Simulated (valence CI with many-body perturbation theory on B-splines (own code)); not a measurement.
## Forbidden lines of Ts⁷⁶⁺

Computed by relativistic CI+MBPT: five valence electrons over a frozen Dirac-Fock core [Kr], radial functions for each j: 7 s, 7 p, 8 d, 6 f, 4 g, 1 h, with the one-electron correlation potential Σ1, the two-electron term Σ2, the three-electron term Σ3, Breit, model QED; selected CI, second order for the rest (own B-spline code, finite nucleus).

No measured spectrum was set against this ion. As an estimate, large intervals hold to a few tenths of a per cent, small ones and those within an open d or f shell to about a per cent. The list stops below the first excitations out of the core. Only levels of the ground parity were solved; by the run's estimate the other parity begins above the list, which can be wrong where configurations are misplaced. The start configuration was taken from a lighter ion of the sequence.

Lines 1 to 13 of 13 in falling wavelength, among levels below 2202400 cm⁻¹, chosen from the decays that carry over 1 % of a level's rate. Wavelengths and rates use the calculated energies. Electric multipoles are in the length gauge, E1 and E2 with the static RPA response of the core. S is in atomic units (e²a₀⁴ for E2 and M2, e²a₀⁶ for E3), for M1 in squared Bohr magnetons. Weak lines are less certain than strong ones. Lines between different terms over intervals too small for the method are left out, as are lines whose strength nearly cancels. The highest levels of a list are the least certain.

Levels are named by their leading jj configuration (3d3/2^4 stands for four electrons in 3d with j = 3/2), which in mixed levels can hold well under half, so a name can repeat and another be missing. Letters in brackets count levels of one name in rising energy.

```tsv
λ vac (nm)	Upper	Lower	Type	A (s⁻¹)	S (a.u.)
900.1	(4d3/2^3 4d5/2^2) J=11/2	(4d3/2^3 4d5/2^2) J=7/2 [a]	E2	6.99e-08	4.42e-05
108.9	(4d3/2^3 4d5/2^2) J=1/2	(4d3/2^3 4d5/2^2) J=3/2 [a]	M1	1.08e+04	1.04e+00
73.99	(4d3/2^3 4d5/2^2) J=5/2 [b]	(4d3/2^3 4d5/2^2) J=5/2 [a]	M1	1.17e+04	1.05e+00
6.699	(4d3/2^3 4d5/2^2) J=5/2 [a]	(4d3/2^4 4d5/2) J=5/2	M1	9.04e+07	6.05e+00
6.421	(4d3/2^3 4d5/2^2) J=7/2 [a]	(4d3/2^4 4d5/2) J=5/2	M1	3.80e+07	2.99e+00
6.368	(4d3/2^3 4d5/2^2) J=3/2 [a]	(4d3/2^4 4d5/2) J=5/2	M1	7.55e+07	2.89e+00
6.241	(4d3/2^3 4d5/2^2) J=9/2	(4d3/2^4 4d5/2) J=5/2	E2	1.07e+05	9.06e-04
6.143	(4d3/2^3 4d5/2^2) J=5/2 [b]	(4d3/2^4 4d5/2) J=5/2	M1	6.12e+05	3.16e-02
6.143	(4d3/2^3 4d5/2^2) J=5/2 [b]	(4d3/2^4 4d5/2) J=5/2	E2	3.55e+05	1.66e-03
6.061	(4d3/2^3 4d5/2^2) J=7/2 [b]	(4d3/2^4 4d5/2) J=5/2	M1	1.50e+06	9.93e-02
6.016	(4d3/2^3 4d5/2^2) J=1/2	(4d3/2^4 4d5/2) J=5/2	E2	3.08e+05	4.33e-04
5.650	(4d3/2^3 4d5/2^2) J=3/2 [b]	(4d3/2^4 4d5/2) J=5/2	M1	3.40e+06	9.10e-02
5.650	(4d3/2^3 4d5/2^2) J=3/2 [b]	(4d3/2^4 4d5/2) J=5/2	E2	1.79e+05	3.69e-04
```

The calculation behind this took 2.5 min of wall time on one thread of Intel Xeon Platinum 8375C (Ice Lake). The host was shared, so the time is rough.
